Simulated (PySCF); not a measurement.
A species of formula C4H14GaN has this rotational fingerprint, computed with PySCF, PBE0-D3(BJ)/def2-SVP geometry optimisation, gas phase:

- Rotational constants: A = 2720, B = 1642, C = 1333 MHz
- Dipole components: |μa| = 4.62 D, |μb| = 1.38 D, |μc| = 0.03 D
- Inertial defect: -114.42 u·Å²
- κ: -0.55

Question: Which candidate fits, each taken in the one conformer that was computed?
A. `[CH3:1][CH2:2][CH2:3][N@H+:4]([CH3:5])[GaH3-:6]` with C1–C2–C3–N4 180°, C2–C3–N4–C5 -171°
B. Ga(NH2tBu)H3 (`[H][Ga]([H])([H])<-[NH2]C(C)(C)C`)
C. `[H][Ga]([H])([H])<-[N](C)(C)CC` (Ga(NMe2Et)H3)
D. Ga(NH2Me)Me3, `C[NH2]->[Ga]([CH3])([CH3])[CH3]`

Answer: C. It is [H][Ga]([H])([H])<-[N](C)(C)CC, an asymmetric top, point group C1. The candidates at the same level (rigid rotor, commonest isotopes):

```json
{"SMILES": "[H][Ga]([H])([H])<-[NH2]C(C)(C)C", "A (MHz)": "4203", "B (MHz)": "1028", "C (MHz)": "1027", "μa (D)": "5.25", "μb (D)": "0.05", "μc (D)": "1.45", "Δ (u·Å²)": "-119.45", "point group": "near Cs", "rotor": "–"}
{"SMILES": "C[NH2]->[Ga]([CH3])([CH3])[CH3]", "A (MHz)": "2515", "B (MHz)": "1650", "C (MHz)": "1638", "μa (D)": "4.03", "μb (D)": "0.39", "μc (D)": "2.07", "Δ (u·Å²)": "-198.64", "point group": "near Cs", "rotor": "–"}
{"SMILES": "[H][Ga]([H])([H])<-[N](C)(C)CC", "A (MHz)": "2720", "B (MHz)": "1642", "C (MHz)": "1333", "μa (D)": "4.62", "μb (D)": "1.38", "μc (D)": "0.03", "Δ (u·Å²)": "-114.42", "point group": "C1", "rotor": "asymmetric top"}
{"SMILES": "CCC[N@H+](C)[GaH3-]", "A (MHz)": "3043", "B (MHz)": "1172", "C (MHz)": "899.5", "μa (D)": "3.60", "μb (D)": "3.37", "μc (D)": "0.83", "Δ (u·Å²)": "-35.29", "point group": "C1", "rotor": "asymmetric top"}
```

`[H][Ga]([H])([H])<-[NH2]C(C)(C)C` has A 55 % too high; `C[NH2]->[Ga]([CH3])([CH3])[CH3]` has C 23 % too high; `CCC[N@H+](C)[GaH3-]` has C 33 % too low. No structure here is proved a minimum.

Run times: 4 timed runs behind this (PBE0-D3(BJ)/def2-SVP geometry optimisation; inputs of 20 atoms) took 1.7 to 5.9 min of wall time each, on one thread of Arm Neoverse V1 or Intel Xeon at 2.5 GHz (where recorded). Some hosts were shared with other jobs, which can slow a run.
